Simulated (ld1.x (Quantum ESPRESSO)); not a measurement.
# Building the TM potential for Ta (LDA (PZ), scalar-relativistic).

ld1.x (Quantum ESPRESSO) 7.5 input, shortened:

```
&input
   title='Ta', zed=73., rel=1, dft='PZ', iswitch=3,
   config='[Xe] 4f14 5d3 6s1.5 6p0'
 /
 &inputp
   pseudotype=2, tm=.true., lloc=0,
   nlcc=.true., new_core_ps=.true.
 /
4
5P  2  1   6.00   0.00  1.50  1.50  0.0
5D  3  2   3.00   0.00  2.10  2.10  0.0
4F  4  3  14.00   0.00  0.85  0.85  0.0
5S  1  0   2.00   0.00  1.90  1.90  0.0
 &test
   configts(1)='4f14 5s2 5p6 5d3 6s1.5 6p0'
 /
```

Occupied shells without a wave of their own: 6s. They enter only through the test configuration that unscreens the potential, and ld1.x also counts them in the model core charge.

All-electron outer shells of the reference configuration (LDA (PZ), scalar-relativistic, ld1.x):

```json
{"shell": "4p", "level (eV)": "-403.70", "outermost node (bohr)": "0.24", "outermost maximum (bohr)": "0.45"}
{"shell": "4d", "level (eV)": "-225.49", "outermost node (bohr)": "0.22", "outermost maximum (bohr)": "0.46"}
{"shell": "5s", "level (eV)": "-76.68", "outermost node (bohr)": "0.54", "outermost maximum (bohr)": "0.98"}
{"shell": "5p", "level (eV)": "-43.05", "outermost node (bohr)": "0.58", "outermost maximum (bohr)": "1.13"}
{"shell": "4f", "level (eV)": "-28.42", "outermost node (bohr)": "–", "outermost maximum (bohr)": "0.44"}
{"shell": "6s", "level (eV)": "-8.67", "outermost node (bohr)": "1.32", "outermost maximum (bohr)": "2.71"}
{"shell": "5d", "level (eV)": "-7.14", "outermost node (bohr)": "0.65", "outermost maximum (bohr)": "1.58"}
{"shell": "6p", "level (eV)": "-4.03", "outermost node (bohr)": "1.59", "outermost maximum (bohr)": "3.61"}
```

(1) Is a potential produced?

Answers

(1) No. ld1.x (Quantum ESPRESSO) 7.5 stopped with "run_pseudo: Errors in PS-KS equation": the pseudo-atom solver did not find the valence states with the expected number of nodes, which is the usual sign of a ghost state. Before that it printed "Warning: n=4, l=3 expected 0 nodes, found 1".

The calculation behind this lasted 1.6 s of wall time on one thread (processor not recorded).
